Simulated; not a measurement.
Question: Calculated with a radial shooting solver on a logarithmic mesh with Libxc functionals: scalar-relativistic Kohn-Sham, LB94 model potential, spin-polarised, spherical densities, finite nucleus; open shells are filled with parallel spins first (spin-orbit coupling, left out, can overturn this in heavy ions); Fermi nuclear charge, rms radius of each element as measured or else 0.836 A^(1/3) + 0.57 fm. Response by self-consistent Sternheimer equations with the Hartree and adiabatic LDA kernel, the relativistic mass of each level held fixed and spin-orbit coupling left out. For heavy and open-shell atoms this level of theory can miss by tens of per cent. Rank Cr3+, Sm2+, Ta3+, Si+, Cf (NIST ground configurations) by static dipole polarisability, largest first.

Answer: Cf 87.44, Si+ 18.15, Sm2+ 9.272, Ta3+ 6.787, Cr3+ 2.115 bohr^3.

Timing: 5 timed runs behind this needed 0.86 to 4.9 s of wall time each (median 2.7 s), on one thread (processor not recorded).
